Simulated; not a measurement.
All-electron atom: Lu62+ in [He] 2s2 2p5.

Calculated with a radial shooting solver on a logarithmic mesh with Libxc functionals: scalar-relativistic Kohn-Sham, exchange-only LDA, spin-polarised, spherical densities, finite nucleus; open shells are filled with parallel spins first (spin-orbit coupling, left out, can overturn this in heavy ions); Fermi nuclear charge, rms radius 5.37 fm.

Energy parts (eV):
part                  energy
total             -259738.91
kinetic            292425.31
electron-nucleus  -566596.87
Hartree             17363.50
exchange            -2930.85

Orbitals (lengths in bohr, moments of r in powers of bohr; <r^-3> diverges for s and p1/2):
orbital  occ.  eigenvalue (eV)  <r^-3>
1s up       1        -68843.72       -
1s down     1        -68827.07       -
2s up       1        -15975.92       -
2s down     1        -15953.00       -
2p up       3        -14761.28   17730
2p down     2        -14734.41   17710
3s up       0        -6675.718       -
3s down     0        -6669.243       -
3p up       0        -6316.699    5107
3p down     0        -6309.430    5099

The highest occupied level is 2p down at -14734.4 eV. The electron density at the nucleus is 1.143e+06 e/bohr^3 (large components only).

Time and hardware: the calculation behind this took 0.1 s of wall time on one thread (processor not recorded).
